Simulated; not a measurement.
A rate constant, worked out

An elementary step of BN$_{2}$H$_{4}$F, singlet (BN₂H₄F ([NH2][B]([NH2])[F]) → BNHF ([NH][B][F]) + NH₃ (still joined by a long B–N bond); B–N, N–H broken or loosened, N–H formed or tightened). The start structure is the reactant molecule, and the electronic barrier above it is 2.711 eV by CCSD(T) at an estimated basis limit (MP2 extrapolated from triple and quadruple zeta, plus CCSD(T) − MP2 in triple zeta). Computed with an electronic-structure code (basis: def2-TZVPP and def2-QZVPP); correlated methods freeze the cores. Extrapolation: Hartree–Fock as exp(−7.88 √X), correlation as X^−2.97. Harmonic wavenumbers at PBE0-D4/def2-TZVP, in cm⁻¹:

Start: 267, 318, 361, 363, 423, 550, 644, 864, 865, 922, 1401, 1440, 1630, 1633, 3657, 3661, 3760, 3760.

Saddle: 1503i, 371, 398, 464, 610, 667, 825, 902, 971, 992, 1163, 1381, 1573, 1616, 2029, 3533, 3620, 3663.

Question: Work out the transition-state-theory rate constant at 600 K from these numbers alone (harmonic vibrations; rotation, path degeneracy and anharmonicity left out), and the Wigner tunnelling factor. Use 1 cm⁻¹ = 1.2398 × 10⁻⁴ eV and k_B = 8.617 × 10⁻⁵ eV/K.

Answer: Zero-point energies, half the sums: start 26519/2 cm⁻¹ = 1.6440 eV; saddle, real modes only, 24778/2 cm⁻¹ = 1.5360 eV.
Barrier with zero-point energy: 2.711 + 1.5360 − 1.6440 = 2.6030 eV.
k_BT = 0.05170 eV, so the barrier is 50.34 k_BT.
Vibrational partition functions from the zero-point level, ln q = −Σ ln(1 − exp(−hν/k_BT)): start 3.961, saddle 2.527.
k = (k_BT/h) exp(ln q‡ − ln q) exp(−E0/k_BT), with log₁₀(k_BT/h in s⁻¹) = 13.10: log₁₀ k = 13.10 + (-1.434 − 50.34)/2.3026 = -9.39, so k ≈ 4 × 10^(-10) s⁻¹.
Wigner factor: 1 + (hν‡/k_BT)²/24 = 1 + (3.60)²/24 = 1.54. A change of 1 kcal/mol (0.043 eV) in the barrier would change k by a factor of 2.3 at this temperature.

No T1 diagnostic of these runs exceeds 0.014.

Labels in which every atom is bracketed show which atoms are joined, not bond orders.

For scale, one of the runs: CCSD(T)/def2-TZVPP, 180 basis functions, launched by `dft run in.yaml --threads 2 --pin off --events-out ev --progress --plain --max-ram 4352MiB`. The run took 17 s on 2 CPU threads of an Intel Xeon 6975P-C (shared host), with 2 GiB of host memory at its peak.
